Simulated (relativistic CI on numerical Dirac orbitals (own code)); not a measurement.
## Hyperfine structure of Pa4+, mass number 231

Calculated at this level of theory: Dirac-Coulomb-Breit CI, orbitals from a KLI potential per configuration, model QED, valence Slater integrals scaled by 0.85, P86 correlation energy added to each configuration (own radial code, finite nucleus).

Configurations in the expansion (outside the closed core [Xe] 4f14 5d10 6s2): 5f 6p6, 6p6 6d, 6p6 7s, 5f 6p5 6d, 6p6 7p, 6p6 5g, 5f2 6p5, 6p6 7d, 6p6 8s, 6p6 6f, 6p6 8p, 5f 6p5 6f, 5f 6p5 7s, 6p6 7f. Double excitations out of closed p, d and f shells are left out; levels of such configurations are missing from the list, as are those of other unlisted configurations, and high levels can miss mixing partners.

Nuclear spin I = 3/2, μ = 1.99 μN, Q = -1.72 b (tables of Stone and Pyykkö). The electronic factors are computed for point nuclear moments, without core polarisation; leaving it out makes A of s and p electrons in near-neutral atoms 20 to 40 % too small, and it can dominate for d and f shells.

```json
{"Level": "5f 6p6 2F°_5/2", "E (cm⁻¹)": "0.0", "A (MHz)": "989.6", "B (MHz)": "-1320"}
{"Level": "5f 6p6 2F°_7/2", "E (cm⁻¹)": "5452.0", "A (MHz)": "500.3", "B (MHz)": "-1410"}
{"Level": "6p6 6d 2D_3/2", "E (cm⁻¹)": "43806.2", "A (MHz)": "1667", "B (MHz)": "-1470"}
{"Level": "6p6 6d 2D_5/2", "E (cm⁻¹)": "50273.8", "A (MHz)": "603.8", "B (MHz)": "-1580"}
{"Level": "6p6 7s 2S_1/2", "E (cm⁻¹)": "79412.2", "A (MHz)": "66940", "B (MHz)": ""}
{"Level": "6p6 7p 2P°_1/2", "E (cm⁻¹)": "124163.5", "A (MHz)": "18020", "B (MHz)": ""}
{"Level": "5f2 6p5 4G°_5/2", "E (cm⁻¹)": "128919.1", "A (MHz)": "-373.5", "B (MHz)": "4610"}
{"Level": "5f2 6p5 4G°_7/2", "E (cm⁻¹)": "132297.4", "A (MHz)": "468.2", "B (MHz)": "451"}
```

Levels with J = 0, under 50 % of one LS term, or S terms without an open s electron are left out. Small factors come from cancelling terms and can be off by tens of per cent or more.

At this charge configurations can still be misplaced by up to about 7 % of their energy. Levels and lines within the n = 5 or 6 shells can be off by up to 10 % or somewhat more, and those that change n by about 2 %, since core polarisation is missing. Levels that differ in their count of f electrons can be misplaced by several ten thousand cm⁻¹, since the correlation energy of f electrons is missing or only estimated; rates across such gaps can be off by orders of magnitude.

Give the hyperfine levels of 5f 6p6 2F°_5/2 relative to its centre of gravity.

With K = F(F + 1) − I(I + 1) − J(J + 1), E = AK/2 + B[¾K(K + 1) − I(I + 1)J(J + 1)]/[2I(2I − 1)J(2J − 1)]: F = 1: -6118, F = 2: -3084, F = 3: 477.2, F = 4: 3382 MHz.

LS names give the leading component of a level, which can be under half, so a name can repeat, a term be missing and a line seem to break the LS rules.

Cost: the run behind this took 2.2 s on one thread of Intel Xeon Platinum 8375C (Ice Lake). The host was shared with other jobs, which can slow a run.
